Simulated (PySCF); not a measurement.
## Successive ionisation energies of lawrencium

Calculated with PySCF 2.14, two-component X2C-1e (Gaussian nucleus, no Breit or QED terms), each ion in its own even-tempered basis; GMP2 freezes the deep shells of the larger ions and drops the highest virtual spinors; eV.

```tsv
ion	configuration	GHF (spin-free)	GHF (screened spin-orbit)	GMP2 (screened spin-orbit)	NIST	kind
Lr⁸¹⁺	[Ar] 3d4	11297.3	11487.2	11488.2	11470 ± 160	theoretical
Lr⁸²⁺	[Ar] 3d3	11506.2	11693.8	11694.8	11680 ± 170	theoretical
Lr⁸³⁺	[Ar] 3d2	11716.6	11920.7	11920.7	11910 ± 190	theoretical
Lr⁸⁴⁺	[Ar] 3d1	11915.1	12130.3	12130.1	12120 ± 200	theoretical
Lr⁸⁵⁺	[Ar]	13187.5	12722.9	12724.2	12710 ± 220	theoretical
Lr⁸⁶⁺	[Ne] 3s2 3p5	13367.7	12903.7	12905.2	12890 ± 240	theoretical
Lr⁸⁷⁺	[Ne] 3s2 3p4	13548.7	13101.1	13102.0	13090 ± 250	theoretical
Lr⁸⁸⁺	[Ne] 3s2 3p3	13790.3	13284.1	13285.1	13300 ± 300	theoretical
Lr⁸⁹⁺	[Ne] 3s2 3p2	13973.4	15370.4	15372.3	15300 ± 300	theoretical
Lr⁹⁰⁺	[Ne] 3s2 3p1	14157.9	15598.5	15598.1	15600 ± 300	theoretical
Lr⁹¹⁺	[Ne] 3s2	16065.9	16060.0	16064.2	16000 ± 300	theoretical
Lr⁹²⁺	[Ne] 3s1	16278.3	16272.4	16273.4	16200 ± 400	theoretical
```
